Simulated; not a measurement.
```yaml
crystal:
  periodic: [false, false, false]
  atoms:
    - {symbol: S, position_ang: [-1.334722, 0.718754, 1.352560]}
    - {symbol: Si, position_ang: [-0.000542, 0.003150, -0.119826]}
    - {symbol: S, position_ang: [1.234804, -1.363564, 0.912596]}
    - {symbol: Cl, position_ang: [-1.056986, -0.848090, -1.651487]}
    - {symbol: Br, position_ang: [1.237734, 1.588439, -1.045077]}
    - {symbol: H, position_ang: [-2.277005, 1.050948, 0.452772]}
    - {symbol: H, position_ang: [2.257714, -1.217638, 0.052759]}
basis:
  gaussian: {orbitals: def2-mTZVP, final_grid: {core_spheres: 8, valence_spheres: 7, degree: 23}}
total_charge: 1
magnetization: {spin_polarized: true, initial_magnetization: 2}
hamiltonian: {xc: {name: r2SCAN}, dispersion: d4}
scf: {lower_state_search: light}
```

```sh
$ dft run in.yaml --threads 4 --pin off --events-out ev --progress --plain --max-ram 10444MiB
```

Output, abridged:

```
Error: a molecule whose nuclei and cores have a total charge of 100 cannot have a net charge of 1 together with 2 unpaired electrons
```

Something in this input is off. What?

The number of unpaired electrons doesn't fit the electron count. The program refused the input.
